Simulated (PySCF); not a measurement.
**Identify the compound**

An unknown has the formula C7H11NSi. Its calculated NMR data are:

¹H NMR (300 MHz, computed): δ 8.17 (d, 1H), 6.66 (d, 1H), 5.02 (m, 1H), 4.70 (m, 1H), 3.25 (m, 1H), 2.76 (m, 1H), 2.33 (m, 1H), 2.30 (m, 1H), 1.16 (m, 1H), 0.80 (m, 1H), 0.64 (m, 1H).

¹³C{¹H} NMR (computed): δ 176.9 (C), 166.9 (CH), 127.5 (CH), 80.2 (CH), 34.0 (CH2), 33.4 (CH2), 11.7 (CH2).

- structure optimised with GFN2-xTB
- NMR shieldings at PBE0/pcSseg-1/GIAO
- run in PySCF 2.14.0 with density-fitted response routines
- isolated molecule, no relativistic terms, single conformer

Chemical shifts δ = σref − σ; ¹H (31.72 ppm), ¹³C (186.93 ppm) against TMS, all at this level.

Problem. Which candidate is it?
A. N#C[C@H]1C[Si@H](C2CC2)C1
B. C=C(C)[Si@H]1C[C@H](C#N)C1
C. C=NC1=C[SiH2][C@H]2C[C@@H]1C2
D. C1=N[C@H]2[SiH2]CCCC2=C1
E. C=C(C)[C@@H]1C[SiH2][C@H]1C#N
F. C#C[C@]1(N2CC2)CC[SiH2]1

Solution. D. 

1. Rings plus π bonds: 4 (2 rings in the answer).
2. 7 carbon signals for 7 carbons: no two carbons are equivalent.
3. Carbon types of the structure: 1 × C, 3 × CH, 3 × CH2, leaving 2 H on heteroatoms.
4. δC 176.9: fully substituted alkene carbon.
5. δC 166.9: C=N carbon.
6. δC 127.5: alkene CH; an sp2 carbon of a C=C bond.
7. δC 80.2: allylic sp3 CH bonded to N and Si; the inductive effect lowers its shielding.
8. δH 6.66: hydrogen on an alkene CH; olefinic region.

The others: N#C[C@H]1C[Si@H](C2CC2)C1 would give 5 carbon signals, not 7; C=NC1=C[SiH2][C@H]2C[C@@H]1C2 would give 6 carbon signals, not 7; C=C(C)[C@@H]1C[SiH2][C@H]1C#N would give 9 signals for carbon-bound and other non-exchanging H, not 11; C#C[C@]1(N2CC2)CC[SiH2]1 would give 6 carbon signals, not 7; C=C(C)[Si@H]1C[C@H](C#N)C1 would give 6 carbon signals, not 7.

Shifts are as computed. Against solution values, carbons near 30 ppm lie about +3 ppm off and those near 130 ppm about +5 ppm. Of 1211 compounds with measured shifts, 218 miss one by over three times the rms of a fit or turn the order of signals round; such compounds aren't used in these exercises. Multiplicities follow the n + 1 count of equivalent neighbours, as no J values were calculated; m marks all less simple cases, F and P coupling included.

Run times: 6 timed runs behind this (PBE0/pcSseg-1 NMR shielding; inputs of 20 atoms) took 52 s to 2.7 min of wall time each (median 82 s), on one thread of various Arm Neoverse and Intel Xeon processors. The hosts were shared with other jobs, which can slow a run.
